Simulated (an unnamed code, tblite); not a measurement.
Spin states of NiI2(NCMe)2 (C4H6I2N2Ni), formally d⁸, each relaxed with r2SCAN-D4/def2-SVP in the unnamed code. Electronic energies in the gas phase.

In the def2 sets I takes a core potential; there is no spin–orbit coupling. The xTB rows come from tblite. Correlated methods freeze 19 core orbitals; core or outer-core shells of Ni, I are correlated, in sets that lack core-valence functions.

Singlet geometry:

```xyz
15

Ni    0.000    0.000    0.002
I    -1.658   -1.347   -1.356
I     1.656    1.346    1.361
N     1.116   -1.410    0.034
C     1.833   -2.321    0.053
C     2.722   -3.458    0.074
H     3.651   -3.219   -0.467
H     2.241   -4.324   -0.406
H     2.976   -3.718    1.113
N    -1.116    1.410   -0.032
C    -1.832    2.321   -0.052
C    -2.722    3.458   -0.076
H    -2.942    3.743   -1.116
H    -2.257    4.313    0.439
H    -3.667    3.207    0.429
```

Triplet geometry:

| atom | x (Å) | y (Å) | z (Å) |
| --- | --- | --- | --- |
| Ni1 | -1.382 | 0.804 | -0.493 |
| I2 | -0.889 | 3.184 | -1.187 |
| I3 | -3.441 | -0.654 | -0.348 |
| N4 | -0.609 | 0.682 | 1.279 |
| C5 | -0.292 | 0.717 | 2.393 |
| C6 | 0.086 | 0.775 | 3.788 |
| H7 | -0.815 | 0.896 | 4.409 |
| H8 | 0.758 | 1.629 | 3.961 |
| H9 | 0.598 | -0.154 | 4.082 |
| N10 | -0.149 | -0.245 | -1.557 |
| C11 | 0.484 | -0.832 | -2.330 |
| C12 | 1.262 | -1.560 | -3.308 |
| H13 | 1.230 | -1.033 | -4.273 |
| H14 | 0.850 | -2.572 | -3.439 |
| H15 | 2.309 | -1.636 | -2.979 |

Run but left out: HF/STO-3G (triplet: ⟨S²⟩ 3.02, where a pure state has 2.00).

Only these spin states were relaxed.

Q: Estimate which spin state lies lowest at each of these levels, and by how much: GFN1-xTB; GFN2-xTB; PBE-D4/def2-TZVP; B97M-V/def2-TZVP; PBE0-D4/def2-TZVP; BHLYP-D4/def2-TZVP; CAM-B3LYP-D4/def2-TZVP; RPA@PBE/def2-TZVP.

A: 
```tsv
level	triplet − singlet (kcal/mol)	lowest of these	remarks
GFN1-xTB	16.0	singlet	–
GFN2-xTB	18.0	singlet	–
PBE-D4/def2-TZVP	11.6	singlet	restricted singlet, untested (singlet)
B97M-V/def2-TZVP	-2.5	triplet	restricted singlet, untested (singlet)
PBE0-D4/def2-TZVP	-4.6	triplet	restricted singlet, untested (singlet)
BHLYP-D4/def2-TZVP	-25.4	triplet	restricted singlet, untested (singlet)
CAM-B3LYP-D4/def2-TZVP	-3.8	triplet	restricted singlet, untested (singlet)
RPA@PBE/def2-TZVP	0.1	tie	restricted singlet, untested (singlet)
```

Change of the triplet − singlet gap on mixing in exact exchange, in kcal/mol: PBE to PBE0 (25 % exact exchange) -16.2. The xTB methods have no spin-polarisation term.

```
  state  donor atoms  mean metal–ligand distance (Å)  range (Å)  Mulliken spin on the metal (PBE0)
singlet            4                           2.165  1.80–2.53                                  0
triplet            4                           2.232  1.94–2.53                               1.65
```

⟨S²⟩ at PBE0-D4/def2-TZVP: singlet 0.00 (pure 0.00), triplet 2.01 (pure 2.00).

Run times (inputs of 15 atoms), wall time on AMD EPYC 7R13: PBE-D4/def2-TZVP single point in the unnamed code (2 runs), 5 to 7 s each on one NVIDIA H100 GPU, with 2 threads; BHLYP-D4/def2-TZVP single point in the unnamed code (2 runs), 3.7 to 15 s each on one NVIDIA H100 GPU, with 2 threads; B97M-V/def2-TZVP single point in the unnamed code (2 runs), 7.5 to 13 s each on one NVIDIA H100 GPU, with 2 threads; PBE0-D4/def2-TZVP single point in the unnamed code (2 runs), 6 to 20 s each on one NVIDIA H100 GPU, with 2 threads; r2SCAN-D4/def2-SVP relaxation in the unnamed code (2 runs), 47 to 59 s each on one NVIDIA H100 GPU, with 2 threads. Each time covers all that its run computed. The hosts and some GPUs were shared with other jobs. The unnamed code was a development build.
